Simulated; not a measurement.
Initial-state core-level shifts of neutral livermorium when its valence configuration changes from [Rn] 5f14 6d10 7s2 7p4. Method: Dirac Kohn-Sham, PBEsol, spin-unpolarised, spherical densities, point nucleus; open shells fill j = l - 1/2 first; computed with a radial shooting solver on a logarithmic mesh with Libxc functionals. Shifts are changes of the shell-averaged eigenvalues in eV (positive: less bound).

| valence | 4s | 4f | 5d | 6s |
|---|---|---|---|---|
| 5f12 6d10 7s2 7p6 | -32.506 | -32.455 | -27.246 | -19.781 |
| 5f13 6d10 7s2 7p5 | -16.101 | -16.080 | -13.567 | -9.893 |
| 5f12.5 6d10 7s1.5 7p6 | -25.624 | -25.588 | -21.735 | -16.160 |
| 5f13 6d9.5 7s2 7p5.5 | -18.667 | -18.641 | -16.068 | -12.308 |
| 5f14 6d9 7s2 7p5 | -5.066 | -5.058 | -4.964 | -4.824 |
| 5f13 6d10 7s1.5 7p5.5 | -17.480 | -17.457 | -14.931 | -11.239 |
| 5f13.5 6d9.5 7s2 7p5 | -10.564 | -10.550 | -9.264 | -7.366 |
| 5f14 6d10 7p6 | -5.498 | -5.494 | -5.452 | -5.391 |
| 5f13.5 6d10 7s2 7p4.5 | -8.014 | -8.004 | -6.770 | -4.948 |

Run times: 10 timed runs behind this took 0.31 to 0.33 s of wall time each (median 0.32 s), on one thread (processor not recorded).
